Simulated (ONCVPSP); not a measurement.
# Building the ONCV potential for Po (PBE, scalar-relativistic).

polonium (Po), optimised norm-conserving Vanderbilt (ONCV), made with ONCVPSP 4.0.1 (PBE, scalar-relativistic). Core [Xe] 4f14, reference 5d10 6s1.75 6p4.25. Waves: 6s: rc 1.55 bohr, ncon 4, nbas 7, qcut 4 1/bohr, 2 projectors, debl 1.5 Ha; 6p: rc 1.90 bohr, ncon 4, nbas 8, qcut 4.1 1/bohr, 2 projectors, debl 1.5 Ha; 5d: rc 1.90 bohr, ncon 3, nbas 8, qcut 6.7 1/bohr, 3 projectors, debl 3.4 Ha. Local part: polynomial inside 1.10 bohr (lpopt 3, dvloc0 0 Ha). Core correction: Teter function, fcfact 1.5, rcfact 1.35.

Poles of the logarithmic derivatives, all-electron (AE) and pseudo (PS). s: poles at 4.8 (AE) and 4.9 (PS) Ha. p: poles at 3.2 (AE) and -0.3, 3.2 (PS) Ha. d: poles at -0.9 (AE) and -0.9 (PS) Ha. Test radii: s 1.57, p 1.93, d 1.93 bohr.

- Cutoffs needed: 47 Ha and 58 Ha (the cutoffs (Ha) at which the residual kinetic energy of the hardest occupied pseudo-wave falls to 1 and 0.1 mHa per electron)
- Ghost test: ghosts flagged at negative energy: s at -136.7 eV, p at -9.1 eV; GHOST(+) flagged for s at 325.3 eV; a true bound ghost makes a file unfit for plane-wave use
- Largest excitation error: -24 meV (all-electron minus pseudo) for 5d10 6s2 6p2, out of 4 test configurations
- rms error of d²Exc/dni dnj: 3.75 mHa without and 2.36 mHa with the model core

Time and hardware: the ONCVPSP run behind this took 5.6 s on one thread (processor not recorded).
